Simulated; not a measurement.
The numbers below are computed, except where a source is named.
Species: U I. Configuration: [Rn] 5f3 6d1 7s2. Level of theory: Dirac Kohn-Sham, PBE, spin-unpolarised, spherical densities, point nucleus; open shells fill j = l - 1/2 first (a radial shooting solver on a logarithmic mesh with Libxc functionals).

Unscreened Slater integrals over Kohn-Sham orbitals (eV). Large and small components are both included. Empty in this configuration: 5f7/2.

integral,value
"F0(6d3/2,6d3/2)",7.7738
"F2(6d3/2,6d3/2)",3.9292
"F0(6d3/2,5f5/2)",9.7750
"F2(6d3/2,5f5/2)",3.2420
"G1(6d3/2,5f5/2)",2.2908
"G3(6d3/2,5f5/2)",1.5842
"F0(6d3/2,7s1/2)",6.6197
"G2(6d3/2,7s1/2)",2.5702
"F0(6d3/2,6p3/2)",9.4173
"F2(6d3/2,6p3/2)",4.2519
"G1(6d3/2,6p3/2)",4.6617
"G3(6d3/2,6p3/2)",2.8798
"F0(6d3/2,5f7/2)",9.7101
"F2(6d3/2,5f7/2)",3.3065
"G3(6d3/2,5f7/2)",1.6776
"G5(6d3/2,5f7/2)",1.2200
"F0(5f5/2,5f5/2)",16.887
"F2(5f5/2,5f5/2)",8.1577
"F4(5f5/2,5f5/2)",5.2436
"F0(5f5/2,7s1/2)",7.5668
"G3(5f5/2,7s1/2)",0.54895
"F0(5f5/2,6p3/2)",14.189
"F2(5f5/2,6p3/2)",6.4166
"G2(5f5/2,6p3/2)",4.5559
"G4(5f5/2,6p3/2)",3.2946
"F0(5f5/2,5f7/2)",16.588
"F2(5f5/2,5f7/2)",7.9868
"F4(5f5/2,5f7/2)",5.1266
"G2(5f5/2,5f7/2)",7.9784
"G4(5f5/2,5f7/2)",5.1225
"G6(5f5/2,5f7/2)",3.7292
"F0(7s1/2,7s1/2)",6.0088
"F0(7s1/2,6p3/2)",7.3937
"G1(7s1/2,6p3/2)",0.81399
"F0(7s1/2,5f7/2)",7.5363
"G3(7s1/2,5f7/2)",0.59866
"F0(6p3/2,6p3/2)",12.921
"F2(6p3/2,6p3/2)",7.0428
"F0(6p3/2,5f7/2)",14.016
"F2(6p3/2,5f7/2)",6.4089
"G2(6p3/2,5f7/2)",4.6612
"G4(6p3/2,5f7/2)",3.3515
"F0(5f7/2,5f7/2)",16.302
"F2(5f7/2,5f7/2)",7.8292
"F4(5f7/2,5f7/2)",5.0198
"F6(5f7/2,5f7/2)",3.6524

Run time: the run behind this took 0.31 s on one thread (processor not recorded).
